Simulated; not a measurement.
Consider the formal exchange of groups at the Si–B bond: `B[SiH2]BO` + `CB[SiH3]` → `B[SiH2]CB[SiH3]` + `BO`.

Computed with an electronic-structure code on PBE0-D4/def2-TZVP structures; ΔE is electronic, products minus reactants. CCSD(T)/CBS is the MP2 limit (def2-TZVPP, def2-QZVPP) plus CCSD(T) − MP2 in def2-TZVPP, frozen cores. This one scheme is used for every species. Functionals use def2-TZVPP. B3LYP here is the variant with VWN-RPA as its local correlation; programs differ in this. One conformer a species, not always the lowest. Close contacts that the SMILES don't draw, and that count in the energies: H···B 1.28 Å in `B[SiH2]CB[SiH3]`.

```
             level  ΔE (kJ/mol)  difference from CCSD(T)/CBS
            PBE-D4       -103.7                        -25.3
         r2SCAN-D4        -93.3                        -14.9
           PBE0-D4        -98.3                        -19.9
          B3LYP-D4        -64.2                         14.2
           ωB97X-V        -71.6                          6.8
           ωB97M-V        -88.3                         -9.9
            B2PLYP        -61.7                         16.7
               PBE        -92.4                        -14.0
            r2SCAN        -90.7                        -12.3
              PBE0        -88.6                        -10.2
             B3LYP        -45.6                         32.8
     HF/def2-TZVPP         22.6                        101.0
    MP2/def2-TZVPP        -97.2                        -18.8
SCS-MP2/def2-TZVPP        -70.5                          7.9
   CCSD/def2-TZVPP        -58.8                         19.6
CCSD(T)/def2-TZVPP        -74.1                          4.3
     HF/def2-QZVPP         21.8                        100.2
    MP2/def2-QZVPP       -100.0                        -21.6
SCS-MP2/def2-QZVPP        -72.4                          6.0
      HF/CBS(def2)         21.7                        100.1
     MP2/CBS(def2)       -101.6                        -23.2
    CCSD/CBS(def2)        -63.2                         15.2
       CCSD(T)/CBS        -78.4                            0
```

Largest T1 diagnostic among the species: 0.016.

In def2-TZVPP, CCSD(T) changes the Hartree–Fock value by −96.7 kJ/mol (the triples alone add −15.3 kJ/mol) and MP2 changes it by −119.8 kJ/mol. The D4 term adds −18.6 kJ/mol with B3LYP and −9.7 kJ/mol with PBE0; it sums over pairs of atoms, weighted by their polarisabilities, and B3LYP, whose exchange is more repulsive, gets the larger term.

CCSD(T)/CBS has its own doubt, a few kJ/mol and more with outer-core shells, so smaller differences from it don't rank the levels.

Wall times of runs on species here (5 to 15 atoms): PBE-D4/def2-TZVPP single point (4 runs), 0.75 to 2.7 s each on 2 to 4 threads; r2SCAN-D4/def2-TZVPP single point (4 runs), 1.5 to 5.5 s each on 2 to 4 threads; wB97X-V/def2-TZVPP single point (4 runs), 2.3 to 9 s each on 2 to 4 threads; MP2/def2-QZVPP single point (3 runs), 17 to 23 s each on 2 to 4 threads; CCSD(T)/def2-QZVPP single point, 37 s on 2 threads; PBE0-D4/def2-TZVP vibrational analysis (3 runs), 13 s to 1.8 min each on 2 threads. They ran on Intel Xeon 6975P-C or Intel Xeon Platinum 8488C (where recorded). Some hosts were shared, so the times are rough. The program was a development build.
